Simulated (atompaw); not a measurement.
u(r) = r·R(r): atom against pseudo-atom (Np)

Columns: radius, all-electron u(r) and pseudo u(r) of the 6d shell (level -11.02 eV) of neptunium in the configuration [Xe] 4f14 5d10 5f4 6s2 6p6 6d1 7s0.5 7p0; PBE, scalar-relativistic, PAW (atompaw) scheme, atompaw 4.2.0.5.

```
r (bohr)  all-electron  pseudo
   0.115       -0.1003  0.0003
   0.231        0.1734  0.0028
   0.346        0.1136  0.0091
   0.462       -0.1048  0.0212
   0.577       -0.2595  0.0400
   0.692       -0.2993  0.0663
   0.808       -0.2457  0.1009
   0.923       -0.1383  0.1426
   1.038       -0.0087  0.1910
   1.154        0.1238  0.2451
   1.269        0.2453  0.3022
   1.385        0.3520  0.3612
   1.500        0.4404  0.4189
   1.615        0.5113  0.4735
   1.731        0.5666  0.5235
   1.846        0.6069  0.5663
   1.962        0.6348  0.6011
   2.077        0.6520  0.6268
   2.192        0.6602  0.6433
   2.308        0.6611  0.6512
   2.423        0.6561  0.6511
   2.538        0.6464  0.6443
   2.654        0.6327  0.6321
   2.769        0.6163  0.6162
   2.885        0.5974  0.5974
   3.000        0.5771  0.5771
```

How many radial nodes do the two functions have?

The all-electron 6d function has n − l − 1 = 3; the pseudo-wave has 0, since the states of the same l below it are removed with the core.

Is the pseudo-wave norm-conserving?

No, it belongs to a PAW set: the norm inside the radius is not constrained, and the difference is carried by the augmentation charge.

Cost: the atompaw run behind this needed 14 s on one thread (processor not recorded).
